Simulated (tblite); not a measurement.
C3H9NO3Si2.
Numbering: `[CH2:1]=[CH:2][O:3][Si@:4]([OH:5])([SiH3:6])[C:7]([NH2:8])=[O:9]` (hydrogens: H10, H11 on C1; H12 on C2; H13 on O5; H14, H15, H16 on Si6; H17, H18 on N8)

A start from a force field or distance geometry was refined with GFN2-xTB geometry optimisation, gas phase (tblite 0.8.0). Values at the start:

```
coordinate    start
     C1=C2  1.344 Å
    C1–H10  1.100 Å
    C1–H11  1.077 Å
     C2–O3  1.376 Å
    C2–H12  1.071 Å
    O3–Si4  1.748 Å
    Si4–O5  1.716 Å
   Si4–Si6  2.242 Å
    Si4–C7  1.816 Å
    O5–H13  1.001 Å
   Si6–H14  1.479 Å
     C7–N8  1.435 Å
     C7=O9  1.257 Å
    N8–H17  1.047 Å
    N8–H18  1.057 Å
  C1–C2–O3   119.4°
 C2–O3–Si4   115.8°
O3–Si4–Si6   106.0°
 O3–Si4–C7   114.2°
 Si4–C7–O9   122.9°
 O5–Si4–C7   113.1°
Si6–Si4–C7   107.2°
  N8–C7–O9   116.2°
```

Q: How do these coordinates change at the GFN2-xTB level?

A: 
```csv
coordinate,GFN2-xTB (Å or °),change
O3–Si4,1.639,-0.109
Si4–C7,1.916,+0.100
C7–N8,1.346,-0.089
Si4–O5,1.636,-0.080
Si4–Si6,2.304,+0.062
N8–H18,1.004,-0.053
O5–H13,0.954,-0.047
N8–H17,1.009,-0.038
C7=O9,1.221,-0.036
C2–O3,1.350,-0.026
C1–H10,1.075,-0.025
C1=C2,1.321,-0.023
C2–H12,1.083,+0.012
Si6–H14,1.472,-0.007
C1–H11,1.073,-0.004
C2–O3–Si4,130.1,+14.3
O3–Si4–C7,101.9,-12.3
Si6–Si4–C7,115.7,+8.5
O3–Si4–Si6,113.6,+7.6
N8–C7–O9,122.1,+5.9
O5–Si4–C7,107.6,-5.5
Si4–C7–O9,118.4,-4.5
C1–C2–O3,122.3,+2.9
```

The energy falls by 1.331 eV over 235 L-BFGS steps, the largest force on an atom goes from 5.74 to 0.009 eV/Å, and the atoms move by 0.850 Å rms after alignment. The bond that changes most is O3–Si4 (silyl ether oxygen to oxygen-bound silicon), which shortens by 0.109 Å. Bonds longer at the end by more than 0.005 Å: 4 of 17; shorter: 11. Among the dihedrals that turn most is C7–Si4–O5–H13, from -106° to 46°. Rotational constants go from 1458, 827.9, 663.9 to 1255, 902.6, 667.6 MHz.

Time: 3.9 s. Hardware: one thread of an Arm Neoverse N1, no GPU, shared host with 64 logical CPUs at a one-minute load of 56.

GFN2-xTB frequencies show an imaginary mode (29i cm⁻¹), so the point is no minimum at that level.

The numbers are calculated, not measured.
